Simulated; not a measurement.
Results of a calculation; reference values are marked as such.
Pt3+, configuration [Kr] 4d10 4f14 5s2 5p4 5d7 5f2 (not the ground configuration).

Code: a radial shooting solver on a logarithmic mesh with Libxc functionals. Model: Dirac Kohn-Sham, PBEsol, spin-unpolarised, spherical densities, point nucleus; open shells are shared between the two j in proportion to 2j + 1.

Energy parts (hartree):
total: -18432.8543
kinetic: 21096.0207
electron-nucleus: -46215.3520
Hartree: 7036.2256
exchange-correlation: -349.7486

Orbitals (lengths in bohr, moments of r in powers of bohr):
| orbital | occ. | eigenvalue (hartree) | <r> | <r^4> |
|---|---|---|---|---|
| 1s1/2 | 2 | -2879.132 | 0.01715 | 4.520e-07 |
| 2s1/2 | 2 | -507.1110 | 0.07170 | 0.00006619 |
| 2p1/2 | 2 | -486.1079 | 0.05907 | 0.00003946 |
| 2p3/2 | 4 | -422.5885 | 0.06750 | 0.00006035 |
| 3s1/2 | 2 | -120.6629 | 0.1866 | 0.002416 |
| 3p1/2 | 2 | -111.2429 | 0.1768 | 0.002112 |
| 3p3/2 | 4 | -97.28036 | 0.1923 | 0.002889 |
| 3d3/2 | 4 | -81.60572 | 0.1676 | 0.001925 |
| 3d5/2 | 6 | -78.59553 | 0.1723 | 0.002116 |
| 4s1/2 | 2 | -27.51973 | 0.4150 | 0.05479 |
| 4p1/2 | 2 | -23.52565 | 0.4179 | 0.05876 |
| 4p3/2 | 4 | -20.19626 | 0.4518 | 0.07986 |
| 4d3/2 | 4 | -13.65682 | 0.4615 | 0.09657 |
| 4d5/2 | 6 | -13.03724 | 0.4726 | 0.1060 |
| 5s1/2 | 2 | -5.66369 | 0.9373 | 1.391 |
| 4f5/2 | 6 | -4.67279 | 0.5090 | 0.2019 |
| 4f7/2 | 8 | -4.54484 | 0.5159 | 0.2134 |
| 5p1/2 | 1.33333 | -4.35642 | 1.007 | 1.916 |
| 5p3/2 | 2.66667 | -3.76303 | 1.092 | 2.659 |
| 5d3/2 | 2.8 | -1.93900 | 1.356 | 7.063 |
| 5d5/2 | 4.2 | -1.86575 | 1.392 | 7.830 |
| 6s1/2 | 0 | -1.45072 | 2.171 | 39.47 |
| 6p1/2 | 0 | -1.11993 | 2.478 | 68.06 |
| 6p3/2 | 0 | -1.02453 | 2.671 | 90.92 |
| 5f5/2 | 0.857143 | -0.51540 | 3.151 | 227.4 |
| 5f7/2 | 1.14286 | -0.51311 | 3.175 | 232.9 |

The highest occupied level is 5f7/2 at -13.963 eV. The configuration is held as typed, so some empty levels lie below it. The density falls to 0.001 e/bohr^3 at r = 4.61 bohr. Summed over all electrons, <r^2> = 55.05 bohr^2, which gives a Langevin (diamagnetic) susceptibility term of -43.6 x 10^-6 cm^3/mol.

The calculation behind this took 0.28 s of wall time on one thread (processor not recorded).
